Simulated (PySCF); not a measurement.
CH4N, charge -1, singlet, at a GFN2-xTB geometry (a state made from the parent by changing its charge) (in this run its highest filled SCF level lies above zero, so its values depend strongly on the basis, on diffuse functions most of all); WB97X/def2-SV(P) run with PySCF.

A correct input:

Input for PySCF:
```python
from pyscf import gto, scf, dft

mol = gto.M(
    atom='''
C 
N  1 1.371970
H  1 1.181309 2 118.606569
H  1 1.106447 3 104.022137 2 121.948987
H  1 1.181309 4 104.022137 3 -104.471604
H  2 1.039697 1 108.039965 4 180.000000
''',
    basis='def2-sv(p)',
    charge=-1,
    verbose=4,
)

mf = dft.RKS(mol)
mf.xc = 'wb97x'
mf.kernel()
mf.analyze()
```

It converges to -95.05374 Eh.

Edit:
```diff
     charge=-1,
+    spin=1,
 )
```

**Question.** What does the program do after this edit?

**Answer.** spin was given the multiplicity 2S+1, but PySCF reads 2S. The program stops before any SCF cycle: `RuntimeError: Electron number 18 and spin 1 are not consistent`.

Edit:
```diff
 H  1 1.181309 2 118.606569
-H  1 1.106447 3 104.022137 2 121.948987
+H  1 1.106447 3 1.815529 2 121.948987
 H  1 1.181309 4 104.022137 3 -104.471604
```

**Question.** What happens when this is run?

**Answer.** The angle in row 4 of the Z-matrix is in radians. The run ends without an error, but with the wrong result: -89.87799 Eh against -95.05374 Eh for the correct input (5.18 Eh). Signs: nuclear repulsion 42.12 Eh in place of 36.31 Eh.

Edit:
```diff
 ''',
-    basis='def2-sv(p)',
+    basis='def2-vs(p)',
     charge=-1,
```

**Question.** What does the program do after this edit?

**Answer.** The basis name is misspelt as def2-vs(p). The program stops before any SCF cycle: `pyscf.lib.exceptions.BasisNotFoundError: def2-vs(p)`.

Edit:
```diff
 H  1 1.181309 2 118.606569
-H  1 1.106447 3 104.022137 2 121.948987
+H  1 1.106447 1 104.022137 2 121.948987
 H  1 1.181309 4 104.022137 3 -104.471604
```

**Question.** What happens when this is run?

**Answer.** Row 4 names one atom for both the bond and the angle. The program stops before any SCF cycle: `numpy.linalg.LinAlgError: A singular matrix detected: slice(s) [0] are singular.`.
